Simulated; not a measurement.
`C[CH](F)[SnH2][F]` + H₂ → `[F][SnH3]` + `CCF`  (hydrogenolysis of the Sn–C bond)

Program: an electronic-structure code. Geometries: PBE0-D4/def2-TZVP. ΔE: electronic, gas phase. CCSD(T)/CBS adds triple-zeta CCSD(T) − MP2 to the extrapolated MP2 energy (def2 sets, frozen cores). This one scheme is used for every species. Functionals use def2-TZVPP. B3LYP here is the variant with VWN-RPA as its local correlation; programs differ in this. def2 core potentials past Kr. For Sn outer-core shells are correlated without core-valence functions, which leaves a few kJ/mol of doubt a bond. One conformer a species, not always the lowest.

`C[CH](F)[SnH2][F]`:

```xyz
11

C    -0.425   -0.992    1.010
C    -0.704    0.322    0.329
F    -0.645    1.358    1.259
Sn    0.729    0.758   -1.246
F     2.248   -0.335   -0.765
H    -1.126   -1.141    1.836
H     0.594   -1.036    1.397
H    -0.551   -1.815    0.301
H    -1.714    0.336   -0.094
H     1.314    2.356   -1.236
H     0.281    0.188   -2.792
```

H₂:

Cartesian coordinates in Å:
```
H -0.037 0.362 -0.084
H 0.037 -0.362 0.084
```

`[F][SnH3]`:

Z-matrix (Å, degrees):
```
Sn
F 1 1.926
H 1 1.701 2 104.7
H 1 1.701 2 104.7 3 -120.0
H 1 1.701 2 104.7 3 120.0
```

`CCF`:

Z-matrix (Å, degrees):
```
C
C 1 1.504
H 1 1.092 2 110.8
H 1 1.093 2 109.9 3 119.7
H 1 1.091 2 110.8 3 -120.6
F 2 1.386 1 110.1 3 60.3
H 2 1.094 1 111.6 3 179.4
H 2 1.094 1 111.6 3 -58.8
```

| level | ΔE (kJ/mol) | difference from CCSD(T)/CBS |
| --- | --- | --- |
| B3LYP-D4 | -53.9 | -4.6 |
| ωB97M-V | -55.9 | -6.6 |
| B2PLYP | -60.8 | -11.5 |
| r2SCAN | -53.3 | -4.0 |
| PBE0 | -63.2 | -13.9 |
| CCSD/def2-TZVPP | -63.0 | -13.7 |
| MP2/def2-QZVPP | -45.9 | 3.4 |
| SCS-MP2/def2-QZVPP | -53.8 | -4.5 |
| MP2/CBS(def2) | -43.0 | 6.3 |
| CCSD/CBS(def2) | -56.2 | -6.9 |
| CCSD(T)/CBS | -49.3 | 0 |

Largest T1 diagnostic among the species: 0.014.

In def2-TZVPP, CCSD(T) changes the Hartree–Fock value by +36.8 kJ/mol (the triples alone add +6.9 kJ/mol) and MP2 changes it by +43.2 kJ/mol. From PBE to PBE0 (25 % exact exchange), in def2-TZVPP and without D4, ΔE moves by −9.3 kJ/mol.

CCSD(T)/CBS has its own doubt, a few kJ/mol and more with outer-core shells, so smaller differences from it don't rank the levels.

Wall times of runs on species here (2 to 11 atoms): CCSD(T)/def2-QZVPP single point, 0.15 s on 2 threads; B3LYP-D4/def2-TZVPP single point (4 runs), 0.1 to 6 s each on 2 to 4 threads; B97M-V/def2-TZVPP single point (3 runs), 0.15 to 5.5 s each on 2 threads; PBE0-D4/def2-TZVP relaxation (4 runs), 0.15 to 50 s each on 2 to 4 threads; CCSD(T)/def2-TZVPP single point (4 runs), 0.1 s to 6.6 min each on 2 to 4 threads; PBE0-D4/def2-TZVP vibrational analysis (3 runs), 0.15 to 30 s each on 2 threads. The processor was Arm Neoverse V1 (where recorded). Some hosts were shared with other jobs. The program was a development build.
